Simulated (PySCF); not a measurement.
C6H9BGeO3.
Numbering: `[OH:1][B:2]([OH:3])[c:4]1[cH:5][cH:6][c:7]([O:8][GeH3:9])[cH:10][cH:11]1` (hydrogens: H12 on O1; H13 on O3; H14 on C5; H15 on C6; H16, H17, H18 on Ge9; H19 on C10; H20 on C11)

Jobs on this species (20 atoms, 106 electrons) with PySCF (density fitting). Hardware of each: one thread, x86-64 server, no GPU (shared host). The host was shared with other jobs, so the times are rough.

| level and settings | work | basis functions | SCF cycles | wall time |
| --- | --- | --- | --- | --- |
| PBE0-D3(BJ)/def2-SVP, grid level 1 | geometry optimisation from a GFN2-xTB start | 217 | ? | ? |
| PBE0/pcSseg-1, IEF-PCM benzene | shieldings, ring-centre shieldings, charges and field gradients | 256 | 13 | 55 s |
| PBE0/pcSseg-1, IEF-PCM water | shieldings, ring-centre shieldings | 256 | 12 | 51 s |

Q: Fill in the missing figures.

A: 
- PBE0-D3(BJ)/def2-SVP, grid level 1; geometry optimisation from a GFN2-xTB start: 2.3 min, 51 SCF cycles

Q: What do all jobs in the table cost together?

A: About 4.1 min; the longest takes about 57 % of that, and about 2.7 times as long as the shortest.
